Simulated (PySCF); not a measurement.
Symmetry of computed structures. Level of theory: PBE0-D3(BJ)/def2-SVP geometry optimisation, gas phase (PySCF). The symmetry is that of the one conformer found, every atom within 0.08 Å of its image; none is proved a minimum here.

(1) Point group, rotor type and polarity of `[CH3:1][CH:2]([CH3:3])[c:4]1[n:5][cH:6][cH:7][n:8]1[SiH3:9]` with C1–C2–C4–N5 -43°?

(2) `[O:1]=[CH:2][SiH2:3][O:4][SiH3:5]` with O1–C2–Si3–O4 -1°, C2–Si3–O4–Si5 1°, H–Si5–O4–Si3 61° (nearest H): symmetry, top, dipole?

(3) Point group, rotor type and polarity of `C[S](C)->[Cu][F]` (Cu(SMe2)F)?

(4) Point group, rotor type and polarity of `[F:1][CH2:2][CH2:3]/[CH:4]=[N:5]/[SiH3:6]` with F1–C2–C3–C4 180°, C2–C3–C4–N5 0°, H–Si6–N5–C4 0° (nearest H)?

(5) What symmetry has Se(OMe)2 (`CO[Se]OC`)?

Answers

(1) C1; asymmetric top; symmetry number 1; this conformer is chiral (no improper operation); dipole 3.00 D; A, B, C = 1742, 1243, 852.9 MHz.

(2) Cs; asymmetric top; symmetry number 1; 2 operations, which sort the 11 atoms into 9 sets; dipole 1.93 D, in the ab plane, which is the mirror; A, B, C = 4490, 2387, 1619 MHz; heavy atoms equivalent by symmetry: none.

(3) Cs; near-prolate asymmetric top; symmetry number 1; 2 operations, which sort the 11 atoms into 7 sets; dipole 7.74 D, in the ac plane, which is the mirror.

(4) Cs; near-prolate asymmetric top; symmetry number 1; 2 operations, which sort the 14 atoms into 11 sets; dipole 1.92 D, in the ab plane, which is the mirror; heavy atoms equivalent by symmetry: none.

(5) C2; asymmetric top; symmetry number 2; 2 operations, which sort the 11 atoms into 6 sets; this conformer is chiral (no improper operation); dipole 0.47 D, along b, the twofold axis.

Timing: 5 timed runs behind this (PBE0-D3(BJ)/def2-SVP geometry optimisation; inputs of 11 to 21 atoms) took 27 s to 1.9 min of wall time each (median 47 s), on one thread of AMD EPYC or Arm Neoverse V1 (where recorded). Some hosts were shared with other jobs.
